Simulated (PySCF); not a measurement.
Several orderings of computed values.

Species are written as SMILES; each is one conformer at its optimised geometry, gas phase, non-relativistic unless stated. Electronic properties by PySCF.

The conformers computed, where there is a choice (atom-mapped SMILES and torsion angles):
- `[CH2:1]=[C:2]([CH3:3])[SiH:4]1[NH:5][SiH2:6][NH:7]1`: C1–C2–Si4–N5 -131°
- `[CH3:1][CH2:2][CH2:3][CH2:4][AsH2:5]`: C1–C2–C3–C4 180°, C2–C3–C4–As5 180°, H–As5–C4–C3 -46°, H–As5–C4–C3 46°

The conformers of `C1=C[C@H](c2cccs2)[SiH2]C1` aren't listed.

Problem. Rank by static isotropic polarisability, highest first (CAM-B3LYP/def2-SVPD at PBE0-D3(BJ)/def2-SVP geometries).
A. `C=C(C)[SiH]1N[SiH2]N1`
B. `C1=CSC([C@H]2C=CC[SiH2]2)=C1`
C. `CC1OB(C)(C)<-O=1`
D. `CCCC[AsH2]`

Solution. B (133.0 au), A (99.3 au), D (83.7 au), C (68.0 au).

Problem. Rank by lowest singlet excitation, lowest first (TDDFT CAM-B3LYP/def2-SVPD at PBE0-D3(BJ)/def2-SVP geometries).
A. `C1=C[C@H](c2cccs2)[SiH2]C1`
B. `CC1OB(C)(C)<-O=1`
C. `C=C(C)[SiH]1N[SiH2]N1`
D. `C(C[AsH2])CC`

Solution. A (5.34 eV), C (5.75 eV), D (6.29 eV), B (7.04 eV).

Problem. By how much do the two ends of that ranking differ?

Solution. By 1.70 eV, between `CC1OB(C)(C)<-O=1` and `C1=C[C@H](c2cccs2)[SiH2]C1`.

Problem. Rank by lowest triplet excitation (Tamm–Dancoff), highest first (TDA CAM-B3LYP/def2-SVPD at PBE0-D3(BJ)/def2-SVP geometries).
A. `CC1OB(C)(C)<-O=1`
B. `C1=CSC([C@H]2C=CC[SiH2]2)=C1`
C. `CC[As](C)C`
D. `C=C(C)[SiH]1N[SiH2]N1`

Solution. A (5.93 eV), C (5.35 eV), D (4.15 eV), B (3.56 eV).

Problem. By how much do the two ends of that ranking differ?

Solution. By 2.37 eV, between `CC1OB(C)(C)<-O=1` and `C1=C[C@H](c2cccs2)[SiH2]C1`.

Problem. Rank by HOMO energy, highest first (CAM-B3LYP/def2-SVPD at PBE0-D3(BJ)/def2-SVP geometries).
A. `C1=C[C@H](c2cccs2)[SiH2]C1`
B. `CC1OB(C)(C)<-O=1`
C. `C([As](C)C)C`
D. `CCCC[AsH2]`
E. `C=C(C)[SiH]1N[SiH2]N1`

Solution. A (-7.53 eV), C (-7.74 eV), D (-8.39 eV), E (-8.56 eV), B (-9.89 eV).

Problem. By how much do the two ends of that ranking differ?

Solution. By 2.36 eV, between `C1=C[C@H](c2cccs2)[SiH2]C1` and `CC1OB(C)(C)<-O=1`.

Problem. Rank by HOMO–LUMO gap, lowest first (CAM-B3LYP/def2-SVPD at PBE0-D3(BJ)/def2-SVP geometries).
A. `C([AsH2])CCC`
B. `CC[As](C)C`
C. `CC1OB(C)(C)<-O=1`
D. `c1ccsc1[C@@H]1[SiH2]CC=C1`

Solution. D (8.17 eV), B (9.14 eV), A (9.46 eV), C (10.41 eV).

Problem. By how much do the two ends of that ranking differ?

Solution. By 2.24 eV, between `CC1OB(C)(C)<-O=1` and `C1=C[C@H](c2cccs2)[SiH2]C1`.

Run times: 5 timed runs behind this (TDDFT CAM-B3LYP/def2-SVPD; inputs of 16 to 20 atoms) needed 62 s to 5.1 min of wall time each (median 80 s), on one thread of various Arm Neoverse processors. The hosts were shared, so the times are rough.
